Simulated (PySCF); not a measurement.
# [Dy(CO)2]3+ relaxed at several levels

Computed with PySCF 2.14.0, def2-SVP on the ligands, density fitting, scalar-relativistic core potentials, no spin-orbit coupling, vacuum. Each row is relaxed at its own level from the same template. Distances are means of the shortest metal–ligand contacts, charges and spins Mulliken's; removal energies are rigid, with the ligand's formal charge and no counterpoise, so too large; for an anion taken off a cation in vacuum most of it is the attraction of opposite charges, and multiply charged cations can part far more cheaply with an electron moved from ligand to metal. lcecp potentials hold a fixed number of 4f electrons in the core, out of states, spins and gaps.

```json
{"level": "TPSS", "basis on the metal": "lcecp-1-SVP with ECP55", "point group": "C2v", "M–CO (Å)": "2.586", "charge on M (e)": "2.36", "removal of one CO (eV)": "2.62", "unstable modes (below −25 cm⁻¹)": "not given"}
```

Problem. What does the calculation give for PBE0, lcecp-1-SVP with ECP55?

Solution. point group: C2v, M–CO (Å): 2.582, charge on M (e): 2.39, removal of one CO (eV): 2.54, unstable modes (below −25 cm⁻¹): not given.
```xyz
5

Dy   -1.2285    0.0129    0.0000
C     0.2019   -0.0021    2.1493
O     0.8090   -0.0085    3.0800
C     0.2019   -0.0021   -2.1493
O     0.8090   -0.0085   -3.0800
```

Moved off a saddle point of the template and relaxed again: PBE0, TPSS. One start shape was tried for each, so a minimum needn't be the lowest isomer.

Timing: 7 timed runs behind this (inputs of 5 atoms) needed 0.4 s to 1.8 min of wall time each (median 27 s), on 2 threads of Arm Neoverse V1 or Intel Xeon Platinum 8259CL (Skylake/Cascade Lake). The hosts were shared with other jobs.
